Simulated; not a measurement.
Reactions of `O[SiH2][SiH2][SeH]`.

Calculated with an electronic-structure code (gas phase, PBE0-D4/def2-TZVP geometries, no zero-point term in ΔE). CCSD(T)/CBS is the MP2 limit (def2-TZVPP, def2-QZVPP) plus CCSD(T) − MP2 in def2-TZVPP, frozen cores. This one scheme is used for every species. Functionals use def2-TZVPP. For Se outer-core shells are correlated without core-valence functions, which leaves a few kJ/mol of doubt a bond. Scalar relativity is left out up to krypton. Each species was taken in one conformer, which may not be the lowest.

```json
{"reaction": "`O[SiH2][SiH2][SeH]` + H₂ → `O[SiH2][SiH3]` + H₂Se", "CCSD(T)/CBS(def2) (eV)": "0.52"}
{"reaction": "`O[SiH2][SiH2][SeH]` + `N#CN` → `N#CN[SiH2]O` + `[SiH3][SeH]`", "CCSD(T)/CBS(def2) (eV)": "-0.76"}
{"reaction": "`O[SiH2][SiH2][SeH]` + `C=CF` → `C=C(F)[SiH2][SeH]` + silanol", "CCSD(T)/CBS(def2) (eV)": "0.04"}
{"reaction": "`O[SiH2][SiH2][SeH]` + `C[SeH]` → `C[Se][SiH2]O` + `[SiH3][SeH]`", "CCSD(T)/CBS(def2) (eV)": "?"}
{"reaction": "`O[SiH2][SiH2][SeH]` + `C[SiH](O)O` → `O[SiH2]C[SiH](O)O` + `[SiH3][SeH]`", "CCSD(T)/CBS(def2) (eV)": "-0.20"}
{"reaction": "`O[SiH2][SiH2][SeH]` + HCl → `O[SiH2][SiH2]Cl` + H₂Se", "CCSD(T)/CBS(def2) (eV)": "-0.25"}
{"reaction": "`O[SiH2][SiH2][SeH]` + CH₃OH → `CO[SiH2][SiH2]O` + H₂Se", "CCSD(T)/CBS(def2) (eV)": "?"}
```

Problem. Fill in the missing values. (An estimate is asked.)

Solution. The program gave: `O[SiH2][SiH2][SeH]` + `C[SeH]` → `C[Se][SiH2]O` + `[SiH3][SeH]`: -0.69 eV; `O[SiH2][SiH2][SeH]` + CH₃OH → `CO[SiH2][SiH2]O` + H₂Se: -0.11 eV.

Largest T1 diagnostic: 0.014, for `N#CN`.

Wall times of runs on species here (2 to 14 atoms): PBE0-D4/def2-TZVPP single point (18 runs), 0.05 to 4 s each on 2 to 4 threads, plus one NVIDIA H100 GPU for 2 of the runs; PBE0-D4/def2-TZVP vibrational analysis (13 runs), 0.15 s to 1.9 min each on 2 to 4 threads. They ran on various AMD EPYC, Arm Neoverse and Intel Xeon processors (where recorded). Some hosts and some GPUs were shared, and the program was a development build.
